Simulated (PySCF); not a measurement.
Isomers of H6O2Si3. All species are isolated molecules in the gas phase. One relaxed conformer stands for each flexible species; it need not be the lowest. Strings in code marks are SMILES.

These are ωB97X-D3(BJ)/def2-TZVP // B3LYP-D3(BJ)/def2-TZVP (PySCF) values and carry that method's errors. Excitations are Tamm–Dancoff values on a coarser integration grid. The basis has no diffuse functions, so Rydberg states are missing or too high.

| species | brightest of the four lowest singlets (TDA) (eV) | S1 oscillator strength | T1 excitation (TDA) (eV) |
|---|---|---|---|
| `[SiH2]1O[SiH2]O[SiH2]1` | 7.32 | 0.026 | 5.46 |
| `O=[SiH]O[SiH2][SiH3]` (O–Si–O–Si torsion 0°, Si–O–Si–Si torsion 0°) | 6.66 | 0.001 | 5.42 |
| `O=[SiH][Si@@H](O)[SiH3]` (O–Si–Si–Si torsion 119°, Si–Si–O–H torsion -2°) | 5.98 | 0.010 | 3.29 |
| `O[Si]([SiH2][SiH3])=O` (Si–Si–O–H torsion -178°, O–Si–Si–Si torsion -108°) | 6.47 | 0.021 | 4.61 |
| `O[SiH]1[SiH2]O[SiH2]1` (H–O–Si–Si torsion 44°) | 5.50 | 0.004 | 4.15 |
| `O[Si@]1(O[SiH2]1)[SiH3]` (H–O–Si–Si torsion 178°) | 5.39 | 0.192 | 3.89 |
| `O[Si@@H]1O[SiH2][SiH2]1` (H–O–Si–Si torsion 179°) | 6.15 | 0.006 | 4.93 |
| `O[SiH](O)[SiH]=[SiH2]` | 4.07 | 0.425 | 1.71 |
